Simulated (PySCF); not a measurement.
Computed with PBE-D3(BJ)/def2-TZVP // B3LYP-D3(BJ)/def2-SVP (PySCF). Gas-phase values, no solvent. One relaxed conformer stands for a flexible species; it need not be the lowest. Excitations are Tamm–Dancoff values on a coarser integration grid. The basis has no diffuse functions, so Rydberg states are missing or too high.

Reference species (SMILES): `Bc1ccnc2ccccc12` (neutral, multiplicity 1).

```
Quantity                  Value
----------------------  -------
S1 oscillator strength    0.001
S1–T1 gap (TDA)         0.36 eV
S1 excitation (TDA)     2.67 eV
T1 excitation (TDA)     2.31 eV
```

After one change: the S1 oscillator strength is nearly the same; the S1–T1 gap (TDA) decreases by 0.25 eV; the S1 excitation (TDA) increases by 0.03 eV; the T1 excitation (TDA) rises by 0.28 eV.

Problem. Name the change that produced these shifts. The new species is one of these.
A. `Bc1cnc2ccccc2c1`
B. `Bc1ccc2ccccc2n1`
C. `Bc1ccc2cccnc2c1`

Solution. A, `Bc1cnc2ccccc2c1`
